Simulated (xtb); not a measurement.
xtb input:

```bash
xtb mol.xyz --gfn 1 --sp --chrg -1 --uhf 0
```
mol.xyz:
```
4

Si    -0.64024512     0.77858955     0.83913768
Br     0.79302653    -0.97801025    -0.31551456
F     -0.07405529     2.07787832    -0.02444606
F     -2.01399991     0.51435556    -0.05387816
```

### Question
Which total energy does the run end on?

### Answer
-16.38012 Eh (GFN1-xTB).
